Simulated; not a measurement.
Q: The mean radii <r> (bohr) of the occupied orbitals of an atom or ion are listed with their occupations. Method: Dirac Kohn-Sham, PBE, spin-unpolarised, spherical densities, finite nucleus; Fermi nuclear charge, rms radius of each element as measured or else 0.836 A^(1/3) + 0.57 fm; computed with a radial shooting solver on a logarithmic mesh with Libxc functionals.

| orbital | occ. | <r> |
|---|---|---|
| 1s1/2 | 2 | 0.01261 |
| 2s1/2 | 2 | 0.05203 |
| 2p1/2 | 2 | 0.04177 |
| 2p3/2 | 4 | 0.05270 |
| 3s1/2 | 2 | 0.1358 |
| 3p1/2 | 2 | 0.1271 |
| 3p3/2 | 4 | 0.1467 |
| 3d3/2 | 4 | 0.1260 |
| 3d5/2 | 6 | 0.1317 |
| 4s1/2 | 2 | 0.2937 |
| 4p1/2 | 2 | 0.2909 |
| 4p3/2 | 4 | 0.3287 |
| 4d3/2 | 4 | 0.3234 |
| 4d5/2 | 6 | 0.3344 |
| 4f5/2 | 6 | 0.3189 |
| 4f7/2 | 8 | 0.3242 |
| 5s1/2 | 2 | 0.6017 |
| 5p1/2 | 2 | 0.6215 |
| 5p3/2 | 4 | 0.7009 |
| 5d3/2 | 4 | 0.7704 |
| 5d5/2 | 6 | 0.7973 |
| 6s1/2 | 2 | 1.292 |
| 6p1/2 | 2 | 1.414 |
| 6p3/2 | 2 | 1.619 |
| 5f5/2 | 6 | 1.089 |
| 5f7/2 | 1 | 1.113 |
| 6d3/2 | 2 | 2.088 |

Name the element and its charge. Open shells, if any, fill j = l - 1/2 first.

A: Z = 97, berkelium, charge +4: Bk4+ in [Hg] 5f7 6p4 6d2. The 1s radius gives Z: for a bare nucleus <r> = (2 gamma + 1)/(2Z) with gamma = sqrt(1 - (Z/c)^2), 0.01244 bohr for Z = 97, and screening makes it slightly larger (0.01261 here). The occupations add up to 93, and the charge is Z minus that.

Time and hardware: the run behind this took 0.29 s of wall time on one thread (processor not recorded).
